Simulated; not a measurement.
Reactions of `CO[SiH2][BH][AlH2]`.

Calculated with an electronic-structure code (gas phase, PBE0-D4/def2-TZVP geometries, no zero-point term in ΔE). CBS: MP2 limit from def2 TZ/QZ plus the TZ coupled-cluster correction, frozen cores. This one scheme is used for every species. Double bonds are as drawn, so ΔE can hold a change between cis and trans. DFT in def2-TZVPP. For Ge, Se outer-core shells are correlated without core-valence functions, which leaves a few kJ/mol of doubt a bond. Scalar relativity is left out up to krypton. One conformer a species, not always the lowest.

```tsv
reaction	CCSD(T)/CBS(def2) (kJ/mol)
`CO[SiH2][BH][AlH2]` + `BBO` → `BB[O][AlH2]` + `B[SiH2]OC`	?
`CO[SiH2][BH][AlH2]` + `C/C=C/N` → `C/C=C\[NH][AlH2]` + `B[SiH2]OC`	?
`CO[SiH2][BH][AlH2]` + `CO[SiH2]S` → `CO[SiH2]S[SiH2]OC` + `[BH2][AlH2]`	-83
`CO[SiH2][BH][AlH2]` + H₂Se → `CO[SiH2][SeH]` + `[BH2][AlH2]`	-74
`CO[SiH2][BH][AlH2]` + CH₃SH → `CO[SiH2]SC` + `[BH2][AlH2]`	-80
`CO[SiH2][BH][AlH2]` + `[CH3][GeH3]` → `[CH3][GeH2][BH][AlH2]` + `CO[SiH3]`	?
`CO[SiH2][BH][AlH2]` + `[SiH3]S` → `CO[SiH2]S[SiH3]` + `[BH2][AlH2]`	-86
`CO[SiH2][BH][AlH2]` + `C=CCO` → `C=CC[O][AlH2]` + `B[SiH2]OC`	-152
`CO[SiH2][BH][AlH2]` + H–F → `F[BH][AlH2]` + `CO[SiH3]`	-134
`CO[SiH2][BH][AlH2]` + `C/N=C/[SeH]` → `C/N=C\[Se][AlH2]` + `B[SiH2]OC`	-140
```

**Question.** Fill in the missing values. (An estimate is asked.)

**Answer.** Computed: `CO[SiH2][BH][AlH2]` + `BBO` → `BB[O][AlH2]` + `B[SiH2]OC`: -153.6 kJ/mol; `CO[SiH2][BH][AlH2]` + `C/C=C/N` → `C/C=C\[NH][AlH2]` + `B[SiH2]OC`: -121.6 kJ/mol; `CO[SiH2][BH][AlH2]` + `[CH3][GeH3]` → `[CH3][GeH2][BH][AlH2]` + `CO[SiH3]`: -11.2 kJ/mol.

Largest T1 diagnostic: 0.014, for `BB[O][AlH2]`.

Wall-clock times of runs on species here (2 to 17 atoms): PBE0-D4/def2-TZVPP single point (24 runs), 0.15 to 12 s each on 2 to 4 threads, plus one NVIDIA H100 GPU for 2 of the runs; PBE0-D4/def2-TZVP vibrational analysis (17 runs), 1.2 s to 3.7 min each on 2 to 4 threads, plus one NVIDIA H100 GPU for 2 of the runs. They ran on various AMD EPYC, Arm Neoverse and Intel Xeon processors (where recorded). Some hosts and some GPUs were shared, and the program was a development build.
